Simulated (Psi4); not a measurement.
Input for Psi4:
```
memory 2 GB

molecule mol {
0 1
  O    -1.308581    0.550192    0.031692
  Se    0.014599   -0.288555   -0.024170
  O     1.246535    0.676168    0.071032
}

set basis 6-31g
set reference rhf

energy('scf')
print_variables()
```

What does this run give for the dipole moment, number of basis functions, nuclear repulsion energy?


```json
{
  "dipole_moment": "4.29 D",
  "number_of_basis_functions": "47",
  "nuclear_repulsion_energy": "196.8741 Eh"
}
```
